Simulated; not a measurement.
Reactions of C7H8ClGa (`[CH3][Ga]([Cl])[c]1ccccc1`).

Computed with an electronic-structure code on PBE0-D4/def2-TZVP structures; ΔE is electronic, products minus reactants. CCSD(T)/CBS adds triple-zeta CCSD(T) − MP2 to the extrapolated MP2 energy (def2 sets, frozen cores). This one scheme is used for every species, atoms too. Open shells (•) are unrestricted, without spin–orbit coupling. Spin–orbit coupling would lower the free atoms: a little for C, Cl; clearly for Ga. def2 core potentials past Kr. For Ga, I outer-core shells are correlated without core-valence functions, so the limit isn't a true one: a few kJ/mol of doubt a bond, and 10 to 20 or more in all where bonds break to atoms. Scalar relativity is left out up to krypton. Each species was taken in one conformer, which may not be the lowest.

(1) Order these by ΔE at CCSD(T)/CBS, lowest first. (Best estimate.)
A. `[CH3][Ga]([Cl])[c]1ccccc1` + CH₃OH → `C[O][Ga]([CH3])[Cl]` + benzene
B. `[CH3][Ga]([Cl])[c]1ccccc1` + `C#N` → `[CH3][Ga]([Cl])[C]#N` + benzene
C. `[CH3][Ga]([Cl])[c]1ccccc1` + HCl → `Clc1ccccc1` + `[CH3][GaH][Cl]`
D. `[CH3][Ga]([Cl])[c]1ccccc1` + `N=O` → `O=Nc1ccccc1` + `[CH3][GaH][Cl]`
E. `[CH3][Ga]([Cl])[c]1ccccc1` → 7 C• + Cl• + Ga• + 8 H•
F. `[CH3][Ga]([Cl])[c]1ccccc1` + HI → `[CH3][Ga]([Cl])[I]` + benzene
G. `[CH3][Ga]([Cl])[c]1ccccc1` + H₂ → `[CH3][GaH][Cl]` + benzene
H. `[CH3][Ga]([Cl])[c]1ccccc1` + HCl → `[CH3][Ga]([Cl])[Cl]` + benzene

Largest T1 diagnostic: 0.015, for `N=O`.

Results:

(1) F (-129.8 kJ/mol), H (-114.0 kJ/mol), A (-49.9 kJ/mol), B (-35.6 kJ/mol), G (-8.1 kJ/mol), D (+16.8 kJ/mol), C (+67.7 kJ/mol), E (+7454.6 kJ/mol).

Wall-clock times of runs on species here (2 to 17 atoms): PBE0-D4/def2-TZVP relaxation (15 runs), 0.15 to 43 s each on 2 to 4 threads, plus one NVIDIA H100 GPU for 3 of the runs; PBE0-D4/def2-TZVP vibrational analysis (13 runs), 0.15 s to 4.1 min each on 2 to 4 threads, plus one NVIDIA H100 GPU for 2 of the runs. They ran on various AMD EPYC and Arm Neoverse processors (where recorded). Some hosts and some GPUs were shared, and the program was a development build.
